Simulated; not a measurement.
The numbers below are computed, except where a source is named.
All-electron atom: Cm2.75+ in [Hg] 5f(up 3.5, down 3.5) 7s2 6p(up 2.25, down 2) (fractional occupations, a model configuration). Code: a radial shooting solver on a logarithmic mesh with Libxc functionals. Model: scalar-relativistic Kohn-Sham, r2SCAN, spin-polarised, spherical densities, finite nucleus; meta-GGA in the generalised Kohn-Sham scheme; Fermi nuclear charge, rms radius 5.8153 fm.

Radial electron density D(r) = 4 pi r^2 rho(r):

```
   r/bohr * D(r) (the largest magnitude, 191, reaches the edge; | marks zero)
 0.000715 |    *
0.0008324 |     *
0.0009768 |       *
 0.001137 |        *
 0.001324 |          *
 0.001554 |            *
 0.001809 |               *
 0.002122 |                  *
 0.002471 |                     *
 0.002899 |                        *
 0.003375 |                            *
  0.00393 |                               *
 0.004611 |                                  *
 0.005368 |                                     *
   0.0063 |                                      *
 0.007334 |                                       *
 0.008538 |                                       *
  0.01002 |                                      *
  0.01166 |                                     *
  0.01369 |                                   *
  0.01594 |                                  *
  0.01855 |                                   *
  0.02177 |                                      *
  0.02534 |                                           *
  0.02974 |                                                *
  0.03462 |                                                     *
  0.04063 |                                                      *
   0.0473 |                                                    *
  0.05507 |                                               *
  0.06462 |                                           *
  0.07523 |                                           *
  0.08828 |                                               *
   0.1028 |                                                    *
   0.1196 |                                                    *
   0.1404 |                                              *
   0.1635 |                                     *
   0.1918 |                                *
   0.2233 |                                  *
    0.262 |                                      *
   0.3051 |                                    *
   0.3551 |                             *
   0.4168 |                   *
   0.4852 |              *
   0.5694 |            *
   0.6628 |            *
   0.7716 |          *
   0.9055 |       *
    1.054 |     *
    1.237 |   *
     1.44 |  *
    1.677 | *
    1.968 |*
    2.291 |*
    2.688 *
    3.129 *
    3.672 *
    4.275 *
    4.977 *
     5.84 *
    6.799 *
    7.979 *
```

D(r) has 4 maxima, at r = 0.00788, 0.0397, 0.112, 0.273 bohr, and minima at 0.0161, 0.0700, 0.196 bohr, inside which lie 1.82, 10.75, 30.26 electrons.

Time and hardware: the run behind this took 0.34 s (wall time) on one thread (processor not recorded).
